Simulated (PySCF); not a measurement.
Here is a job for PySCF.
```python
from pyscf import gto, scf

mol = gto.M(
    atom='''
C    -2.685538    0.327472    0.074891
C    -1.407927    0.385069   -0.626754
C    -0.442598   -0.672735   -0.609715
C     0.201686    0.235090    0.503844
C     1.678578    0.520590    0.206641
C     2.516767   -0.746113    0.310227
H    -2.708402   -0.418076    0.866744
H    -3.418940    0.020979   -0.682035
H    -3.022973    1.294269    0.444776
H    -1.250557    1.211060   -1.313219
H     0.201879   -0.770171   -1.475906
H    -0.768642   -1.635426   -0.232993
H     0.051037   -0.264515    1.461451
H    -0.290437    1.223694    0.607116
H     1.787640    0.964506   -0.783639
H     2.034034    1.249824    0.936905
H     2.234656   -1.484165   -0.435311
H     2.422710   -1.193132    1.296313
H     3.562188   -0.495088    0.154993
''',
    basis='6-31g**',
    charge=1,
    spin=0,
    verbose=4,
)

mf = scf.RHF(mol)
mf = mf.density_fit(auxbasis='def2-universal-jkfit')
mf.kernel()
```

Q: What does this run give for the Mulliken (on the basis functions themselves) charges in atom order, number of basis functions, total energy, HOMO-LUMO gap, nuclear repulsion energy, HOMO energy?

A: 
The Mulliken (on the basis functions themselves) charges in atom order comes out as C1 -0.41, C2 0.04, C3 -0.26, C4 -0.35, C5 -0.23, C6 -0.35, H7 0.20, H8 0.23, H9 0.21, H10 0.27, H11 0.23, H12 0.23, H13 0.23, H14 0.20, H15 0.15, H16 0.18, H17 0.12, H18 0.14, H19 0.17, the number of basis functions is 149 and the total energy is -234.5082 Eh. The HOMO-LUMO gap is 14.43 eV, the nuclear repulsion energy comes out as 248.0952 Eh and the HOMO energy is -17.14 eV.
